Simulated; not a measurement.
Species: Sg3+. Configuration: [Xe] 4f14 5d10 5f14 6s1 6p6 6d3 6f1 (not the ground configuration).

Calculated with a radial shooting solver on a logarithmic mesh with Libxc functionals: Dirac Kohn-Sham, PBE, spin-unpolarised, spherical densities, point nucleus; open shells fill j = l - 1/2 first.

Energy parts (eV):
| part | energy |
|---|---|
| total | -1110833.50 |
| kinetic | 1519533.62 |
| electron-nucleus | -3012489.09 |
| Hartree | 399236.99 |
| exchange-correlation | -17115.03 |

Orbitals (lengths in bohr, moments of r in powers of bohr; <r^-3> diverges for s and p1/2):
| orbital | occ. | eigenvalue (eV) | <r^-3> |
|---|---|---|---|
| 1s1/2 | 2 | -165979.5 | - |
| 2s1/2 | 2 | -32873.78 | - |
| 2p1/2 | 2 | -31799.51 | - |
| 2p3/2 | 4 | -23802.87 | 59880 |
| 3s1/2 | 2 | -8685.892 | - |
| 3p1/2 | 2 | -8206.221 | - |
| 3p3/2 | 4 | -6296.299 | 15840 |
| 3d3/2 | 4 | -5598.152 | 2858 |
| 3d5/2 | 6 | -5251.429 | 1995 |
| 4s1/2 | 2 | -2422.764 | - |
| 4p1/2 | 2 | -2199.793 | - |
| 4p3/2 | 4 | -1667.938 | 4516 |
| 4d3/2 | 4 | -1334.254 | 788.2 |
| 4d5/2 | 6 | -1243.988 | 531.8 |
| 4f5/2 | 6 | -804.6780 | 141.6 |
| 4f7/2 | 8 | -778.7800 | 129.7 |
| 5s1/2 | 2 | -615.7622 | - |
| 5p1/2 | 2 | -521.1000 | - |
| 5p3/2 | 4 | -376.1580 | 1222 |
| 5d3/2 | 4 | -242.1205 | 187.8 |
| 5d5/2 | 6 | -221.1208 | 123.9 |
| 5f5/2 | 6 | -68.2805 | 21.52 |
| 5f7/2 | 8 | -64.5083 | 19.23 |
| 6s1/2 | 1 | -126.8235 | - |
| 6p1/2 | 2 | -95.9777 | - |
| 6p3/2 | 4 | -69.4769 | 210.3 |
| 6d3/2 | 3 | -35.5356 | 20.18 |
| 6d5/2 | 0 | -33.3325 | 12.89 |
| 6f5/2 | 1 | -12.1443 | 0.5345 |
| 6f7/2 | 0 | -12.0520 | 0.5015 |
| 7s1/2 | 0 | -33.4174 | - |
| 7p1/2 | 0 | -25.9567 | - |
| 7p3/2 | 0 | -21.7066 | 35.58 |

The highest occupied level is 6f5/2 at -12.144 eV. The configuration is held as typed, so some empty levels lie below it. The density falls to 0.001 e/bohr^3 at r = 4.44 bohr. Summed over all electrons, <r^2> = 65.12 bohr^2, which gives a Langevin (diamagnetic) susceptibility term of -51.6 x 10^-6 cm^3/mol.

The run behind this took 0.25 s (wall time) on one thread (processor not recorded).
